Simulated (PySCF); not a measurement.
**Partial charges of `CCCP(C)C(F)(F)F`**

C5H10F3P.
SMILES with atom numbers: `[CH3:1][CH2:2][CH2:3][P:4]([CH3:5])[C:6]([F:7])([F:8])[F:9]` (hydrogens: H10, H11, H12 on C1; H13, H14 on C2; H15, H16 on C3; H17, H18, H19 on C5)

Cartesian coordinates in Å at the GFN2-xTB level; atoms count from 1:
```
atom  x, y, z in Å
C1     2.4418    0.7047   -0.4113
C2     1.5096   -0.3460   -0.9973
C3     0.4603   -0.8056    0.0136
P4    -0.6031    0.5734    0.6684
C5    -1.8369   -0.4458    1.5888
C6    -1.6893    0.7748   -0.8700
F7    -1.0662    1.4532   -1.8437
F8    -2.1007   -0.3838   -1.4179
F9    -2.8007    1.4645   -0.5672
H10    3.2065    0.9805   -1.1331
H11    1.8797    1.5990   -0.1458
H12    2.9292    0.3258    0.4847
H13    1.0214    0.0585   -1.8860
H14    2.0892   -1.2183   -1.3103
H15   -0.1784   -1.5821   -0.4190
H16    0.9607   -1.2269    0.8917
H17   -1.3654   -0.8076    2.5009
H18   -2.1849   -1.2919    0.9968
H19   -2.6825    0.1830    1.8643
```

Density: PBE0/pcSseg-1 (PySCF); schemes: Mulliken, IAO, Hirshfeld and ESP-fitted. Isolated species at its GFN2-xTB geometry (one conformer only).

Problem. What partial charge does each atom carry?

Solution. In e:

```csv
atom,environment,Mulliken,IAO,Hirshfeld,ESP-fitted
C1,methyl carbon,-0.285,-0.420,-0.122,-0.114
C2,chain CH2 carbon,-0.255,-0.249,-0.070,+0.064
C3,sp3 carbon bound to phosphorus,-0.456,-0.436,-0.114,-0.177
P4,phosphine phosphorus,+0.265,+0.476,+0.154,-0.074
C5,sp3 carbon bound to phosphorus,-0.485,-0.612,-0.168,-0.533
C6,CF3 carbon,+0.631,+0.621,+0.210,+0.358
F7,fluorine of a CF3 group,-0.268,-0.280,-0.091,-0.134
F8,fluorine of a CF3 group,-0.275,-0.286,-0.088,-0.132
F9,fluorine of a CF3 group,-0.272,-0.283,-0.098,-0.135
H10,methyl hydrogen,+0.121,+0.144,+0.043,+0.045
H11,methyl hydrogen,+0.135,+0.142,+0.029,+0.009
H12,methyl hydrogen,+0.106,+0.134,+0.037,+0.033
H13,methylene hydrogen,+0.136,+0.140,+0.028,+0.034
H14,methylene hydrogen,+0.127,+0.139,+0.041,-0.007
H15,methylene hydrogen,+0.161,+0.144,+0.033,+0.070
H16,methylene hydrogen,+0.149,+0.144,+0.042,+0.146
H17,methyl hydrogen,+0.151,+0.161,+0.049,+0.199
H18,methyl hydrogen,+0.151,+0.152,+0.039,+0.152
H19,methyl hydrogen,+0.162,+0.168,+0.045,+0.193
```

Mean size of the charges over all atoms: IAO 0.270 e, Mulliken 0.242 e, ESP-fitted 0.137 e, Hirshfeld 0.079 e. Each set sums to the total charge, 0, to within 0.001 e. The Hirshfeld scheme weights the molecular density at each point by an atom's share of the summed free-atom densities. The Mulliken scheme counts on each atom the diagonal of the density matrix times the overlap matrix over that atom's basis functions.

Lowest charge. All schemes agree: Mulliken C5 (-0.485); IAO C5 (-0.612); Hirshfeld C5 (-0.168); ESP-fitted C5 (-0.533).

Highest charge. All schemes agree: Mulliken C6 (+0.631); IAO C6 (+0.621); Hirshfeld C6 (+0.210); ESP-fitted C6 (+0.358).

Problem. How closely do the schemes follow one another over all atoms?

Solution. Correlation coefficient and root-mean-square difference: IAO with Hirshfeld 0.99, 0.220 e; Mulliken with IAO 0.98, 0.066 e; Mulliken with Hirshfeld 0.98, 0.188 e; Mulliken with ESP-fitted 0.82, 0.166 e; IAO with ESP-fitted 0.79, 0.203 e; Hirshfeld with ESP-fitted 0.77, 0.127 e.

Problem. Sum the charges by element, for elements with more than one atom.

Solution. 
| element | atoms | Mulliken | IAO | Hirshfeld | ESP-fitted |
| --- | --- | --- | --- | --- | --- |
| C | 5 | -0.850 | -1.096 | -0.265 | -0.402 |
| F | 3 | -0.814 | -0.850 | -0.277 | -0.400 |
| H | 10 | +1.399 | +1.469 | +0.387 | +0.877 |

The run behind these numbers computed NMR shieldings as well. On one thread of an Arm Neoverse V1, on a shared host, this took 34 s wall and 0.93 GiB of memory at its peak.
